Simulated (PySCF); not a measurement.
# Multinuclear NMR of C₆H₉FO

Atom-mapped SMILES (the numbers label the heavy atoms): `[CH3:1][CH2:2][CH2:3][C:4](=[C:5]=[O:6])[CH2:7][F:8]`; H(Xn) means a hydrogen on atom n.

[PySCF 2.14.0 with density-fitted response routines: GFN2-xTB geometry; shielding tensors at PBE0/pcSseg-1 (GIAO); one averaged value for each set of equivalent atoms; a single conformation; relativity neglected; gas phase]

(1) Where does 19F resonate?

(2) What are the 17O shifts?

Answers

(1) 
```csv
atoms,environment,σ (ppm),δ (ppm)
F8,fluorine on an sp3 carbon,396.6,-197.2
```

Shieldings were converted by a linear fit to measured shifts: 19F (scatter 6.0 ppm rms, 7.0 ppm with the 5 outliers that the fit left out vs CFCl3, solution or neat liquid, with a term for F on sp3 carbon). Occasional misses reach two or three times the rms, and more in compound classes unlike the fitted ones.

On a 500 MHz spectrometer 19F resonates near 470.5 MHz, so 1 ppm is 470.5 Hz.

(2) 
```tsv
atoms	environment	σ (ppm)	δ (ppm)
O6	carbonyl oxygen	-51.8	313.8
```

Shieldings were converted by a linear fit to measured shifts: 17O: δ = 266.70 − 0.911σ (rms 10.7 ppm, 155 shifts, 12.2 ppm with the 3 outliers that the fit left out vs liquid water, solution or neat liquid). A few per cent of atoms miss by over 2 rms, more outside the fitted compound classes.

On a 400 MHz spectrometer 17O resonates near 54.2 MHz, so 1 ppm is 54.2 Hz.

The PBE0/pcSseg-1 NMR shielding run behind this (17 atoms in its input) took 25 s of wall time on one thread (processor not recorded).
